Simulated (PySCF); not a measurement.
# How methods differ on the ionisation energy of Fr⁶⁵⁺

Fr⁶⁵⁺ [Ar] 3d4 [3d3/2^4, M_J = 0] → Fr⁶⁶⁺ [Ar] 3d3 [3d3/2^3, M_J = 3/2], as a difference of total energies. Computed with PySCF 2.14 in an uncontracted even-tempered set (15 s from 22 bohr⁻², ratio 2.8; 13 p from 29 bohr⁻², ratio 2.8; 8 d from 29 bohr⁻², ratio 2.8; 3 f from 92 bohr⁻², ratio 3), with the two-component X2C-1e Hamiltonian. Correlated levels: [Ne] frozen; the 72 highest virtual spinors dropped. "Screened" scales the spin-orbit matrix elements by Boettger's factors to mimic the two-electron term; Breit and QED terms are absent.

```tsv
method	ionisation energy (eV)
GHF (spin-free)	7426.6
GMP2 (spin-free)	7426.6
GHF (screened spin-orbit)	7508.4
GMP2 (screened spin-orbit)	7509.2
```

Breit and QED terms and the two-electron picture change are absent.

The spin-free rows relax to the high-spin LS determinant and lack the spin-orbit shift.

The labels give the starting determinants; with spin-orbit coupling the two ends relaxed to ⟨J²⟩ = 0.00, ⟨L²⟩ = 2.52, ⟨S²⟩ = 2.52 and ⟨J²⟩ = 3.75, ⟨L²⟩ = 7.52, ⟨S²⟩ = 2.11.

For comparison: 7500 ± 30 eV (theoretical estimate listed by NIST; NIST Atomic Spectra Database, ionization energies).
